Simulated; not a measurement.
**Ligand exchange: SnBr4 + CHBr2F → SnHBr3 + CBr3F**

Species: SnBr4 (stannic bromide) `[Br][Sn]([Br])([Br])[Br]`, singlet; CHBr2F (dibromofluoromethane) `FC(Br)Br`, singlet; SnHBr3 `[Br][SnH]([Br])[Br]`, singlet; CBr3F `FC(Br)(Br)Br`, singlet. The partners trade Br for H: Sn–Br and C–H bonds give way to Sn–H and C–Br.

Shapes, held fixed at every level: PBE0-D4/def2-TZVP. Programs: an electronic-structure code. The zero-point and thermal change to 298 K, harmonic and unscaled (PBE0-D4/def2-TZVP), is -13.4 kJ/mol.

(1) Estimate ΔH(298 K) of this reaction.

## Answers

(1) The highest level, CCSD(T)/def2-TZVPP, gives ΔH(298 K) = +163.1 kJ/mol; the levels span +163.1 to +195.1. The column of differences is taken from that level and isn't an error. No measured value is set beside it here. For atoms past krypton def2 sets carry core potentials with scalar relativity. Relativity is left out for Br unless named. Correlated rows may include outer-core shells of Br, Sn, which these sets cover unevenly.

```csv
level,kind,ΔH(298 K) (kJ/mol),less CCSD(T)/def2-TZVPP
HF/def2-SVP,Hartree–Fock,+195.1,+32.0
HF/def2-TZVPP,Hartree–Fock,+194.0,+30.9
BHLYP-D4/def2-TZVPP,global hybrid,+181.0,+17.9
r2SCAN0-D4/def2-TZVPP,global hybrid,+172.4,+9.3
MP2/def2-TZVPP,perturbation theory,+164.1,+1.0
CCSD(T)/def2-SVP,coupled cluster or CI,+168.0,+4.9
CCSD/def2-SVP,coupled cluster or CI,+173.1,+10.0
CCSD(T)/def2-TZVPP,coupled cluster or CI,+163.1,0.0
```

Time and hardware: 20 timed runs behind this (inputs of 5 atoms) took 2.1 s to 6 min of wall time each (median 20 s), on 2 to 4 threads of various AMD EPYC, Arm Neoverse and Intel Xeon processors, plus one NVIDIA H100 GPU for 3 of the runs. The hosts and some GPUs were shared, and the program was a development build.
